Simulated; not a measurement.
`C/C=C/S` + `F[SiH2][CH2][AlH2]` → `C[CH]([AlH2])[SiH2]F` + `C=CS`  (formal exchange of groups at a C–C bond)

Gas-phase electronic energies from the program, PBE0-D4/def2-TZVP geometries. CCSD(T)/CBS adds triple-zeta CCSD(T) − MP2 to the extrapolated MP2 energy (def2 sets, frozen cores). This one scheme is used for every species. Functionals use def2-TZVPP. One conformer a species, not always the lowest. Close contacts that the SMILES don't draw, and that count in the energies: F···Al 2.07 Å in `C[CH]([AlH2])[SiH2]F`.

```json
{"species": "`C/C=C/S`", "r2SCANh energy (Eh)": "-516.04622"}
{"species": "`F[SiH2][CH2][AlH2]`", "r2SCANh energy (Eh)": "-673.48243"}
{"species": "`C[CH]([AlH2])[SiH2]F`", "r2SCANh energy (Eh)": "-712.78164"}
{"species": "`C=CS`", "r2SCANh energy (Eh)": "-476.74001"}
```

(1) Work out ΔE.

Largest T1 diagnostic among the species: 0.012.

## Answers

(1) ΔE = (-712.78164) + (-476.74001) − (-516.04622) − (-673.48243) = 0.00700 Eh = +4.4 kcal/mol. CCSD(T)/CBS gives +4.1 kcal/mol.

The D4 term adds −1.5 kcal/mol with B3LYP and −0.8 kcal/mol with PBE0; it sums over pairs of atoms, weighted by their polarisabilities, and B3LYP, whose exchange is more repulsive, gets the larger term. At CCSD(T), def2-SVP lies −4.0 kcal/mol from the extrapolated value and def2-TZVPP +0.3 kcal/mol.

B3LYP here is the variant with VWN-RPA as its local correlation; programs differ in this.

Wall times of runs on species here (7 to 13 atoms): PBE0-D4/def2-TZVPP single point (4 runs), 0.75 to 4.3 s each; PBE0-D4/def2-TZVP vibrational analysis (4 runs), 20 s to 2.9 min each. They ran on 2 to 4 threads of various Arm Neoverse and Intel Xeon processors (where recorded). Some hosts were shared, so the times are rough. The program was a development build.
